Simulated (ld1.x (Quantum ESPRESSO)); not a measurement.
**Building the PAW potential for iridium (Ir) (PBE, scalar-relativistic).**

- Element: iridium
- Generator: ld1.x (Quantum ESPRESSO) 7.5
- Type: PAW
- Functional: PBE
- Relativity: scalar-relativistic
- Frozen core: [Kr] 4d10 4f14
- Valence charge: 17
- Reference configuration: 5s2 5p6 5d7 6s1.75 6p0.25
- Partial waves: 5s (bound): rcut 1.35, rcutus 1.45 bohr; 6s (bound): rcut 1.35, rcutus 1.45 bohr; 5p (bound): rcut 1.65, rcutus 1.75 bohr; 6p (bound): rcut 1.65, rcutus 1.75 bohr; 5d (bound): rcut 1.30, rcutus 1.70 bohr; 5d channel at 0.05 Ry: rcut 1.30, rcutus 1.70 bohr
- Local potential: all-electron potential smoothed inside 1.10 bohr (lloc = -1)
- Core correction: Bessel-smoothed model core inside 0.70 bohr
- Augmentation charge: PSQ, inside the norm-conserving radii

All-electron outer shells of the reference configuration (PBE, scalar-relativistic, ld1.x):

```tsv
shell	level (eV)	outermost node (bohr)	outermost maximum (bohr)
4d	-291.50	0.21	0.42
5s	-98.50	0.50	0.89
4f	-62.70	–	0.39
5p	-55.22	0.54	1.01
5d	-7.63	0.59	1.29
6s	-6.69	1.17	2.38
6p	-1.48	1.39	3.43
```

**Question.** Is the overlap operator S = 1 + Σ q|β⟩⟨β| positive definite (Bessel basis up to 400 Ry)?

**Answer.** No: its lowest eigenvalue is -0.084, in the p channel, so the generalised eigenproblem breaks down once the basis is large enough.

Its largest configuration-test error is -9.0 meV (5s2 5p6 5d7 6s0 6p0). Test run stopped at test 5 of 7 (negative rho).

The ghost test of this file was not conclusive. Its overlap operator is not positive definite in a basis up to 400 Ry (lowest eigenvalue p -0.08), so the file is unfit for use: the generalised eigenproblem breaks down once the basis is large enough, and its test numbers describe a broken file.

Cost: the run behind this needed 3.1 s on one thread (processor not recorded).
